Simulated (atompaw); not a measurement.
**Building the PAW (atompaw) potential for Se (Z = 34) (PBE, scalar-relativistic).**

| Item | Value |
| --- | --- |
| Element | selenium (Se) |
| Generator | atompaw 4.2.0.5 |
| Type | PAW |
| Functional | PBE |
| Relativity | scalar-relativistic |
| Frozen core | [Ar] |
| Valence charge | 16 |
| Reference configuration | 3d10 4s2 4p4 |
| Partial waves | 4s (bound): rc 1.20 bohr; 4s channel at -0.95 Ry: rc 1.20 bohr; 4p (bound): rc 2.10 bohr; 4p channel at 1.35 Ry: rc 2.10 bohr; 3d (bound): rc 1.20 bohr; 3d channel at -3.55 Ry: rc 1.20 bohr; 4f channel at 0.1 Ry: rc 2.10 bohr |
| Local potential | troulliermartins scheme with l = 4 at 0 Ry, radius 1.50 bohr |
| Core correction | smooth core density matched at 1.35 bohr |
| Augmentation charge | besselshape compensation charge, radius 2.10 bohr; PAW radius 2.10 bohr; waves and projectors: custom polynom vanderbiltortho |

**Question.** Does the generator finish with these settings?

**Answer.** Yes, a potential is produced.

**Question.** Estimate the cutoffs (Ry, on a coarse ladder) from which the occupation-weighted sum of valence levels, in a spherical-Bessel basis at the reference potential, stays within 10 and 1 mRy of its value at 400 Ry.

**Answer.** 120 Ry and 180 Ry.

**Question.** Does the potential have ghost states?

**Answer.** Ghost state, extra bound levels that the all-electron valence spectrum of the same l lacks: s at -236.1 eV. A true bound ghost makes a file unfit for plane-wave use.

**Question.** Is the overlap operator S = 1 + Σ q|β⟩⟨β| positive definite (Bessel basis up to 400 Ry)?

**Answer.** Yes: its lowest eigenvalue is 0.49 (p channel).

**Question.** Which valence shell sets the plane-wave cutoff?

**Answer.** 3d: its level needs 120 Ry to come within 1 mRy, against 40 Ry for 4s.

Timing: the atompaw run behind this needed 11 s of wall time on one thread (processor not recorded).
